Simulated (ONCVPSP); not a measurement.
## LDA (Perdew-Zunger) ONCV dataset for magnesium (Mg), scalar-relativistic all-electron reference.

```
Element                 : magnesium (Mg)
Generator               : ONCVPSP 4.0.1
Type                    : optimised norm-conserving Vanderbilt (ONCV)
Functional              : LDA (Perdew-Zunger)
Relativity              : scalar-relativistic
Frozen core             : [Ne]
Valence charge          : 2
Reference configuration : 3s2
Partial waves           : 3s: rc 1.75 bohr, ncon 3, nbas 6, qcut 3.7 1/bohr, 2 projectors, debl 2.5 Ha; p scattering state at 0.18 Ha: rc 1.55 bohr, ncon 3, nbas 6, qcut 6.4 1/bohr, 3 projectors, debl 3.5 Ha
Local potential         : polynomial inside 1.55 bohr (lpopt 5, dvloc0 1 Ha)
Core correction         : none
```

Question: Does the generator finish with these settings?

Answer: Yes, a potential is produced and its reference levels are reproduced.

Question: Estimate the cutoffs (Ha) at which the residual kinetic energy of the hardest occupied pseudo-wave falls to 1 and 0.1 mHa per electron.

Answer: 4.1 Ha and 25 Ha. The cutoffs count occupied waves only; projector 2 of the p channel, the hardest unoccupied one, needs 69 Ha at the loose tolerance.

Question: Does the potential have ghost states?

Answer: Ghosts flagged at negative energy: p at -43.1 eV; GHOST(+) flagged for s at 107.9 eV. A true bound ghost makes a file unfit for plane-wave use.

Its largest configuration-test error is +27 meV (3s1). 1 of 4 tests not solved or not reliable.

Timing: the ONCVPSP run behind this took 2.5 s on one thread (processor not recorded).
